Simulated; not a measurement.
Ra58+, configuration [Ar] 3d10 4s2 (the NIST ground configuration).

All-electron calculation, Dirac Kohn-Sham, PBE, spin-unpolarised, spherical densities, point nucleus. Program: a radial shooting solver on a logarithmic mesh with Libxc functionals.

Energy parts (Ry):
part                        energy
total                  -44561.0698
kinetic                 54390.8088
electron-nucleus      -105684.1662
Hartree                  7348.2964
exchange-correlation     -616.0088

Orbitals (lengths in bohr, moments of r in powers of bohr; <r^-3> diverges for s and p1/2; r(90%) holds 90 % of the orbital's charge):
orbital  occ.  eigenvalue (Ry)  r(90%)  <r^-3>
1s1/2       2        -7901.126  0.0268       -
2s1/2       2        -1653.964  0.0950       -
2p1/2       2        -1602.869  0.0826       -
2p3/2       4        -1375.567  0.0954   30260
3s1/2       2        -585.0871   0.227       -
3p1/2       2        -562.6979   0.218       -
3p3/2       4        -508.5754   0.240    7752
3d3/2       4        -473.9808   0.214    1378
3d5/2       6        -462.5508   0.220    1089
4s1/2       2        -289.8848   0.431       -

The highest occupied level is 4s1/2 at -3944.1 eV. The density falls to 0.001 e/bohr^3 at r = 0.74 bohr. For comparison, the ionisation energy in NIST's Atomic Spectra Database is 3959 eV (theoretical). In exact Kohn-Sham theory the highest level is minus the ionisation energy, but local and semilocal functionals leave it too shallow, through self-interaction and a potential that decays too fast; potentials with the right tail come closer. Summed over all electrons, <r^2> = 0.6984 bohr^2, which gives a Langevin (diamagnetic) susceptibility term of -0.553 x 10^-6 cm^3/mol.

The run behind this took 0.09 s of wall time on one thread (processor not recorded).
